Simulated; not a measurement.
Results of a calculation; reference values are marked as such.
Species: Er IV. Configuration: [Xe] 4f10 5f1 (not the ground configuration).

Level of theory: scalar-relativistic Kohn-Sham, exchange-only r2SCAN, spin-unpolarised, spherical densities, finite nucleus; meta-GGA in the generalised Kohn-Sham scheme; Fermi nuclear charge, rms radius 5.2516 fm (a radial shooting solver on a logarithmic mesh with Libxc functionals).

Energy parts (hartree):
total: -13079.6965
kinetic: 14183.1342
electron-nucleus: -31995.4782
Hartree: 5004.9924
exchange: -272.3449

Orbitals (lengths in bohr, moments of r in powers of bohr; <r^-3> diverges for s and p1/2):
\begin{tabular}{lrrr}
orbital & occ. & eigenvalue (hartree) & <r^-3> \\ \hline
1s & 2 & -2112.802 & - \\
2s & 2 & -357.2878 & - \\
2p & 6 & -316.0869 & 14320 \\
3s & 2 & -81.79402 & - \\
3p & 6 & -69.19300 & 3097 \\
3d & 10 & -53.40350 & 409.1 \\
4s & 2 & -17.73777 & - \\
4p & 6 & -13.55643 & 697.6 \\
4d & 10 & -7.92326 & 78.27 \\
4f & 10 & -1.75175 & 11.90 \\
5s & 2 & -3.41115 & - \\
5p & 6 & -2.36815 & 101.2 \\
5f & 1 & -0.39194 & 0.2009 \\
\end{tabular}

The highest occupied level is 5f at -10.665 eV. The electron density at the nucleus is 9.194e+05 e/bohr^3 (large components only). The density falls to 0.001 e/bohr^3 at r = 4.47 bohr.

Run time: the calculation behind this took 0.12 s (wall time) on one thread (processor not recorded).
